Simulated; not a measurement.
```yaml
crystal:
  periodic: [false, false, false]
  atoms:
    - {symbol: C, position_ang: [-17.679172, 2.820964, -0.073832]}
    - {symbol: C, position_ang: [-16.201192, 2.760442, 0.194413]}
    - {symbol: C, position_ang: [-15.471735, 3.765268, 0.810507]}
    - {symbol: S, position_ang: [-13.795195, 3.365650, 0.966884]}
    - {symbol: C, position_ang: [-14.026905, 1.817754, 0.170350]}
    - {symbol: C, position_ang: [-12.902465, 0.932081, -0.039621]}
    - {symbol: S, position_ang: [-11.289190, 1.601678, -0.159427]}
    - {symbol: C, position_ang: [-10.558848, 0.016924, -0.342157]}
    - {symbol: C, position_ang: [-9.139904, -0.172873, -0.503646]}
    - {symbol: S, position_ang: [-8.554158, -1.783155, -0.878377]}
    - {symbol: C, position_ang: [-6.879903, -1.257748, -0.902775]}
    - {symbol: C, position_ang: [-5.786167, -2.154376, -1.171035]}
    - {symbol: S, position_ang: [-4.149852, -1.517397, -1.132264]}
    - {symbol: C, position_ang: [-3.448679, -3.075354, -1.523260]}
    - {symbol: C, position_ang: [-2.018497, -3.221916, -1.629006]}
    - {symbol: S, position_ang: [-0.966051, -2.083999, -0.806489]}
    - {symbol: C, position_ang: [0.481426, -2.874190, -1.402174]}
    - {symbol: C, position_ang: [1.784510, -2.379811, -1.032896]}
    - {symbol: S, position_ang: [1.960390, -1.425845, 0.426501]}
    - {symbol: C, position_ang: [3.682505, -1.205825, 0.169958]}
    - {symbol: C, position_ang: [4.516962, -0.460494, 1.075920]}
    - {symbol: S, position_ang: [6.241881, -0.382868, 0.755733]}
    - {symbol: C, position_ang: [6.539166, 0.616794, 2.164184]}
    - {symbol: C, position_ang: [7.875416, 1.067715, 2.463254]}
    - {symbol: S, position_ang: [9.072052, 1.141924, 1.182056]}
    - {symbol: C, position_ang: [10.319435, 1.711138, 2.274477]}
    - {symbol: C, position_ang: [11.644847, 1.994037, 1.780215]}
    - {symbol: S, position_ang: [11.871503, 2.343411, 0.078297]}
    - {symbol: C, position_ang: [13.605699, 2.523603, 0.263722]}
    - {symbol: C, position_ang: [14.479063, 2.835000, -0.844069]}
    - {symbol: S, position_ang: [16.196360, 3.031795, -0.530939]}
    - {symbol: C, position_ang: [16.529547, 3.356069, -2.194330]}
    - {symbol: C, position_ang: [15.379943, 3.317551, -2.956663]}
    - {symbol: C, position_ang: [14.198580, 3.022804, -2.207150]}
    - {symbol: C, position_ang: [12.832934, 2.932040, -2.825706]}
    - {symbol: C, position_ang: [13.952858, 2.331002, 1.602575]}
    - {symbol: C, position_ang: [12.869131, 2.032619, 2.468661]}
    - {symbol: C, position_ang: [13.035682, 1.760255, 3.936062]}
    - {symbol: C, position_ang: [9.800545, 1.824796, 3.566282]}
    - {symbol: C, position_ang: [8.430948, 1.465893, 3.690907]}
    - {symbol: C, position_ang: [7.687964, 1.496956, 4.995839]}
    - {symbol: C, position_ang: [5.340921, 0.844436, 2.843982]}
    - {symbol: C, position_ang: [4.197341, 0.247961, 2.248440]}
    - {symbol: C, position_ang: [2.813724, 0.382329, 2.816905]}
    - {symbol: C, position_ang: [4.067519, -1.871054, -0.998343]}
    - {symbol: C, position_ang: [3.020169, -2.534194, -1.685855]}
    - {symbol: C, position_ang: [3.219836, -3.279547, -2.974111]}
    - {symbol: C, position_ang: [0.129998, -3.964192, -2.202256]}
    - {symbol: C, position_ang: [-1.268627, -4.173166, -2.341422]}
    - {symbol: C, position_ang: [-1.856940, -5.277042, -3.172750]}
    - {symbol: C, position_ang: [-4.461790, -4.021923, -1.688260]}
    - {symbol: C, position_ang: [-5.777668, -3.523957, -1.493235]}
    - {symbol: C, position_ang: [-7.003536, -4.383851, -1.610926]}
    - {symbol: C, position_ang: [-6.819002, 0.112683, -0.634552]}
    - {symbol: C, position_ang: [-8.071166, 0.737994, -0.411385]}
    - {symbol: C, position_ang: [-8.217879, 2.203048, -0.114821]}
    - {symbol: C, position_ang: [-11.558248, -0.960577, -0.325736]}
    - {symbol: C, position_ang: [-12.877872, -0.466861, -0.155929]}
    - {symbol: C, position_ang: [-14.089258, -1.351945, -0.074659]}
    - {symbol: C, position_ang: [-15.368726, 1.654312, -0.169061]}
    - {symbol: H, position_ang: [-18.114643, 3.781452, 0.263114]}
    - {symbol: H, position_ang: [-18.218037, 2.002277, 0.448786]}
    - {symbol: H, position_ang: [-17.897720, 2.710899, -1.157231]}
    - {symbol: H, position_ang: [-15.840507, 4.727227, 1.188454]}
    - {symbol: H, position_ang: [17.557900, 3.558036, -2.517014]}
    - {symbol: H, position_ang: [15.369882, 3.497018, -4.041144]}
    - {symbol: H, position_ang: [12.131989, 3.679409, -2.396363]}
    - {symbol: H, position_ang: [12.369895, 1.934896, -2.667004]}
    - {symbol: H, position_ang: [12.885160, 3.109170, -3.917097]}
    - {symbol: H, position_ang: [14.993615, 2.392324, 1.952827]}
    - {symbol: H, position_ang: [14.091898, 1.531836, 4.176400]}
    - {symbol: H, position_ang: [12.412067, 0.904049, 4.264271]}
    - {symbol: H, position_ang: [12.739420, 2.634473, 4.555223]}
    - {symbol: H, position_ang: [10.392133, 2.190392, 4.414558]}
    - {symbol: H, position_ang: [7.038668, 0.605924, 5.115737]}
    - {symbol: H, position_ang: [7.031809, 2.390316, 5.078570]}
    - {symbol: H, position_ang: [8.392846, 1.528471, 5.849010]}
    - {symbol: H, position_ang: [5.275023, 1.470886, 3.741747]}
    - {symbol: H, position_ang: [2.822506, 1.018552, 3.722592]}
    - {symbol: H, position_ang: [2.108673, 0.837387, 2.089513]}
    - {symbol: H, position_ang: [2.385506, -0.602575, 3.100943]}
    - {symbol: H, position_ang: [5.106198, -1.865032, -1.359891]}
    - {symbol: H, position_ang: [4.176209, -2.991099, -3.451167]}
    - {symbol: H, position_ang: [2.398856, -3.078720, -3.691828]}
    - {symbol: H, position_ang: [3.250781, -4.379016, -2.814450]}
    - {symbol: H, position_ang: [0.872736, -4.627297, -2.662570]}
    - {symbol: H, position_ang: [-1.107433, -5.676807, -3.882831]}
    - {symbol: H, position_ang: [-2.733003, -4.925618, -3.754757]}
    - {symbol: H, position_ang: [-2.202981, -6.128026, -2.546948]}
    - {symbol: H, position_ang: [-4.260360, -5.077749, -1.906476]}
    - {symbol: H, position_ang: [-6.729630, -5.420404, -1.886213]}
    - {symbol: H, position_ang: [-7.704381, -4.002080, -2.383325]}
    - {symbol: H, position_ang: [-7.572554, -4.426138, -0.657922]}
    - {symbol: H, position_ang: [-5.867179, 0.662543, -0.602679]}
    - {symbol: H, position_ang: [-7.226140, 2.684554, -0.016620]}
    - {symbol: H, position_ang: [-8.771302, 2.732920, -0.919248]}
    - {symbol: H, position_ang: [-8.778551, 2.380357, 0.826906]}
    - {symbol: H, position_ang: [-11.331051, -2.033081, -0.414741]}
    - {symbol: H, position_ang: [-13.802217, -2.390774, 0.180490]}
    - {symbol: H, position_ang: [-14.805227, -0.989699, 0.690505]}
    - {symbol: H, position_ang: [-14.637816, -1.390835, -1.040834]}
    - {symbol: H, position_ang: [-15.743238, 0.774824, -0.708265]}
basis:
  gaussian: {orbitals: STO-3G, final_grid: {core_spheres: 8, valence_spheres: 7, degree: 23}, nuclear_model: gaussian}
hamiltonian: {xc: {name: rPW86-PBE}, dispersion: d3bjatm}
scf: {lower_state_search: light}
output: {forces: true}
```

```sh
$ dft run in.yaml --threads 11 --pin off --events-out ev --progress --plain --max-ram 174080MiB --backend cuda --devices 0, --max-vram 75GiB
```

Output, abridged:

```
Functional definition: rPW86-PBE
  name "rPW86-PBE"
  cite "Murray, Lee & Langreth, J. Chem. Theory Comput. 5, 2754 (2009) doi:10.1021/ct900365q"
  cite "Perdew, Burke & Ernzerhof, Phys. Rev. Lett. 77, 3865 (1996) doi:10.1103/PhysRevLett.77.3865"
  parent pbe
  exchange = rpw86_x
  correlation = pbe_c
5221 factors; integrals over basis functions are off by at most 4.5e-5 eV
mean field evaluation 1: about -159251.7041 eV, gradient 5.4e1 eV
mean field evaluation 2: about -159223.2708 eV, gradient 9.9e1 eV
mean field evaluation 4: about -159262.6156 eV, gradient 8.4e0 eV
mean field evaluation 8: about -159261.2129 eV, gradient 1.3e0 eV
mean field evaluation 16: about -159261.2198 eV, gradient 1.1e-3 eV
mean field -159261.21984878 eV, -5852.7418783107 hartree, gradient 6.5e-5 eV, S^2 0.000000; 0 other end points of the search recorded, 0 dependent functions left out
the calculation of the forces begins
reference -159261.22012491 eV, -5852.7418884583 hartree; 251, 251 occupied and 131, 131 virtual orbitals, 5221 factors
Total energy: -159265.94331673 eV, -5852.9154625561 hartree
Atom 0 force    -1.191478    -0.001304    -0.252874 eV/Å
Atom 1 force     0.269557     0.389550     0.225596 eV/Å
Atom 2 force    -0.407804     0.336702     0.121513 eV/Å
Atom 3 force     1.067240     0.768765     0.501765 eV/Å
Atom 4 force    -0.468609    -0.001469    -0.068089 eV/Å
Atom 5 force     0.016095    -0.264581    -0.050796 eV/Å
Atom 6 force     0.636796     1.187641     0.104809 eV/Å
Atom 7 force    -0.320223     0.071293     0.002493 eV/Å
Atom 8 force     0.185445    -0.030682    -0.026791 eV/Å
Atom 9 force    -0.511803    -1.201500    -0.169878 eV/Å
Atom 10 force    -0.310306     0.151465     0.046229 eV/Å
Atom 11 force     0.207492    -0.078844    -0.072514 eV/Å
Atom 12 force     0.398415     1.202599     0.312795 eV/Å
Atom 13 force    -0.352559    -0.121781    -0.033788 eV/Å
Atom 14 force     0.213263    -0.119234    -0.096789 eV/Å
Atom 15 force    -0.248849     1.017687     0.751840 eV/Å
Atom 16 force    -0.207849    -0.268006    -0.190370 eV/Å
Atom 17 force     0.254294    -0.033550    -0.084809 eV/Å
Atom 18 force    -0.737875     0.535460     0.962789 eV/Å
Atom 19 force    -0.221441    -0.191976    -0.161140 eV/Å
Atom 20 force     0.165794     0.058521     0.119592 eV/Å
Atom 21 force     0.666232    -0.464576    -1.022713 eV/Å
Atom 22 force    -0.359540    -0.049866     0.078719 eV/Å
Atom 23 force     0.178269     0.076449     0.172819 eV/Å
Atom 24 force    -0.060618    -0.271069    -1.271081 eV/Å
Atom 25 force    -0.239263     0.000259     0.297764 eV/Å
Atom 26 force     0.246741     0.044461     0.105168 eV/Å
Atom 27 force    -0.721748     0.044687    -1.136151 eV/Å
Atom 28 force    -0.198511    -0.029949     0.223324 eV/Å
Atom 29 force     0.067434     0.048600    -0.218793 eV/Å
Atom 30 force     0.783559    -0.099024     1.219786 eV/Å
Atom 31 force     0.262567     0.107189    -0.407983 eV/Å
Atom 32 force     0.425674     0.206870    -0.840470 eV/Å
Atom 33 force     0.099426    -0.033981     0.282016 eV/Å
Atom 34 force    -1.095588    -0.062568    -0.541047 eV/Å
Atom 35 force     0.995468     0.105054     0.154512 eV/Å
Atom 36 force    -0.200288     0.030687    -0.185150 eV/Å
Atom 37 force     0.146876    -0.191244     1.197555 eV/Å
Atom 38 force     0.662969     0.299021     0.578422 eV/Å
Atom 39 force    -0.031629    -0.023646    -0.266223 eV/Å
Atom 40 force    -0.604345     0.049218     1.063854 eV/Å
Atom 41 force     0.113286     0.518005     0.747514 eV/Å
Atom 42 force     0.140408    -0.084966    -0.172265 eV/Å
Atom 43 force    -1.111700     0.125255     0.483853 eV/Å
Atom 44 force     0.974958     0.088878    -0.181214 eV/Å
Atom 45 force    -0.204033     0.049967     0.187287 eV/Å
Atom 46 force     0.179664    -0.621509    -1.021029 eV/Å
Atom 47 force     0.776465    -0.401312    -0.308750 eV/Å
Atom 48 force    -0.063940     0.192433     0.180153 eV/Å
Atom 49 force    -0.460416    -0.913482    -0.660367 eV/Å
Atom 50 force     0.333612    -0.819978    -0.210027 eV/Å
Atom 51 force     0.076723     0.213081     0.050762 eV/Å
Atom 52 force    -0.975990    -0.722358    -0.099616 eV/Å
Atom 53 force     0.909981     0.394143     0.001574 eV/Å
Atom 54 force    -0.130066    -0.198994    -0.029633 eV/Å
Atom 55 force    -0.094202     1.179494     0.235994 eV/Å
Atom 56 force     0.382509    -0.906934    -0.115709 eV/Å
Atom 57 force     0.046385     0.270053    -0.002605 eV/Å
Atom 58 force    -0.955971    -0.729837     0.026905 eV/Å
Atom 59 force    -0.001515    -0.844490    -0.388112 eV/Å
Atom 60 force     0.052582    -0.010356     0.008699 eV/Å
Atom 61 force     0.017774     0.016106    -0.001010 eV/Å
Atom 62 force     0.014643     0.006458     0.022192 eV/Å
Atom 63 force    -0.081495     0.019474     0.004402 eV/Å
Atom 64 force     0.037890     0.020111    -0.096297 eV/Å
Atom 65 force    -0.041878     0.008127    -0.097452 eV/Å
Atom 66 force     0.028200     0.010480     0.007044 eV/Å
Atom 67 force     0.025382    -0.006102     0.000460 eV/Å
Atom 68 force     0.028794    -0.002938     0.027621 eV/Å
Atom 69 force     0.063814    -0.001971     0.040073 eV/Å
Atom 70 force    -0.001028    -0.008434    -0.031642 eV/Å
Atom 71 force    -0.005327     0.007247    -0.029632 eV/Å
Atom 72 force    -0.006692     0.005921    -0.027112 eV/Å
Atom 73 force     0.065368     0.016015     0.089889 eV/Å
Atom 74 force     0.017238     0.000063    -0.034646 eV/Å
Atom 75 force     0.014702     0.003226    -0.019792 eV/Å
Atom 76 force     0.016566    -0.009922    -0.023863 eV/Å
Atom 77 force    -0.011893     0.043175     0.106888 eV/Å
Atom 78 force     0.029813    -0.009664    -0.025870 eV/Å
Atom 79 force     0.010895     0.016641    -0.000584 eV/Å
Atom 80 force     0.025183    -0.005319     0.004365 eV/Å
Atom 81 force     0.064783    -0.010011    -0.037446 eV/Å
Atom 82 force    -0.005144     0.027143     0.018829 eV/Å
Atom 83 force    -0.002553     0.013559     0.017332 eV/Å
Atom 84 force    -0.002247     0.006605     0.016790 eV/Å
Atom 85 force     0.070044    -0.060147    -0.070075 eV/Å
Atom 86 force     0.009152     0.030544     0.005858 eV/Å
Atom 87 force     0.009611     0.026096     0.027030 eV/Å
Atom 88 force     0.011888     0.013231     0.015215 eV/Å
Atom 89 force     0.010655    -0.112091    -0.046010 eV/Å
Atom 90 force     0.021637     0.034345     0.006932 eV/Å
Atom 91 force     0.019485     0.007537    -0.011288 eV/Å
Atom 92 force     0.016643    -0.004559     0.008012 eV/Å
Atom 93 force     0.060652     0.052150     0.013011 eV/Å
Atom 94 force    -0.011590    -0.031716    -0.003355 eV/Å
Atom 95 force     0.012925    -0.000708    -0.012966 eV/Å
Atom 96 force     0.013567    -0.018058     0.008050 eV/Å
Atom 97 force    -0.000449    -0.072462    -0.017311 eV/Å
Atom 98 force     0.019479     0.031265     0.013995 eV/Å
Atom 99 force     0.025418     0.019922    -0.003310 eV/Å
Atom 100 force     0.021042     0.019557     0.006718 eV/Å
Atom 101 force    -0.060962    -0.071317    -0.030365 eV/Å
Dipole moment:     0.029769     0.146993     0.028896 e Å
```

Run time 6 s (11 threads of AMD EPYC 7R13 on a shared host and a whole NVIDIA H100 80GB HBM3), peak host memory 1.3 GiB.
